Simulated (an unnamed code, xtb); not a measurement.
# Relaxing a trial structure of CHCl2Si−

The starting geometry of this gas-phase singlet has its atoms placed at random.

```json
{"atom": "C", "x (Å)": "-0.6034", "y (Å)": "1.5209", "z (Å)": "0.4015"}
{"atom": "Cl", "x (Å)": "0.2997", "y (Å)": "-0.0808", "z (Å)": "-0.5881"}
{"atom": "Cl", "x (Å)": "1.2944", "y (Å)": "1.5364", "z (Å)": "0.2055"}
{"atom": "Si", "x (Å)": "0.0743", "y (Å)": "-0.5514", "z (Å)": "1.5582"}
{"atom": "H", "x (Å)": "0.4924", "y (Å)": "1.6289", "z (Å)": "-0.7108"}
```

One run relaxed it with r2SCAN-D4/def2-SVPD. What is a likely outcome?

It ends as `Cl/C=[Si-]/Cl`. Distances that change by over a tenth: Cl2–H5 (1.72 → 2.40 Å). Contacts that open: C1–Cl3 (1.91 → 3.03 Å), Cl2–Cl3 (2.06 → 4.81 Å), Cl2–Si4 (2.21 → 3.10 Å), Cl3–H5 (1.22 → 3.08 Å). Contacts that close: C1–Cl2 (2.09 → 1.81 Å), C1–Si4 (2.47 → 1.77 Å), C1–H5 (1.57 → 1.10 Å), Cl3–Si4 (2.77 → 2.27 Å).

The energy falls by 14.43 eV over 36 steps:

```tsv
step	E − E(last) (eV)
1	14.428
5	4.433
9	2.288
13	1.918
17	1.856
20	1.775
24	1.763
28	1.199
32	0.018
36	0.000
```

Final geometry (Å):

```xyz
5

C     0.1537    0.4478   -0.1791
Cl   -0.7555   -1.0069   -0.7412
Cl    1.4113    2.7664    1.3048
Si    0.0163    0.9926    1.4990
H     0.7316    0.8540   -1.0172
```

From the same start GFN2-xTB reaches the same bonding as this run.

From so rough a start the end depends on the optimiser's path, so another program may land elsewhere. No frequencies were run, so the end isn't proven a minimum. Run with the unnamed code, 100 s on 1 thread of Intel(R) Xeon(R) 6975P-C (Granite Rapids), on a shared host.
